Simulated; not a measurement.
All-electron atom: the curium ion Cm91+ in [He] 2s2 2p1.

All-electron calculation, scalar-relativistic Kohn-Sham, BLYP, spin-polarised, spherical densities, finite nucleus; open shells are filled with parallel spins first (spin-orbit coupling, left out, can overturn this in heavy ions); Fermi nuclear charge, rms radius 5.8153 fm. Program: a radial shooting solver on a logarithmic mesh with Libxc functionals.

Energy parts (eV):
| part | energy |
|---|---|
| total | -394216.86 |
| kinetic | 530474.55 |
| electron-nucleus | -931939.64 |
| Hartree | 10401.26 |
| exchange-correlation | -3153.03 |

Orbitals (lengths in bohr, moments of r in powers of bohr; r(90%) holds 90 % of the orbital's charge):
1s up: occ. 1; eigenvalue (eV) -141272.2; r(90%) 0.0237; <r^2> 0.0002303
1s down: occ. 1; eigenvalue (eV) -141243.4; r(90%) 0.0237; <r^2> 0.0002301
2s up: occ. 1; eigenvalue (eV) -35512.16; r(90%) 0.0813; <r^2> 0.003230
2s down: occ. 1; eigenvalue (eV) -35453.97; r(90%) 0.0813; <r^2> 0.003234
2p up: occ. 1; eigenvalue (eV) -31187.99; r(90%) 0.0791; <r^2> 0.002876
2p down: occ. 0; eigenvalue (eV) -31123.81; r(90%) 0.0791; <r^2> 0.002881

The highest occupied level is 2p up at -31188 eV. The electron density at the nucleus is 9.365e+06 e/bohr^3 (large components only). For comparison, the ionisation energy in NIST's Atomic Spectra Database is 35200 eV (theoretical). In exact Kohn-Sham theory the highest level is minus the ionisation energy, but local and semilocal functionals leave it too shallow, through self-interaction and a potential that decays too fast; potentials with the right tail come closer. Spin moment in Bohr magnetons: 1. The density falls to 0.001 e/bohr^3 at r = 0.22 bohr.

Run time: the calculation behind this took 0.08 s (wall time) on one thread (processor not recorded).
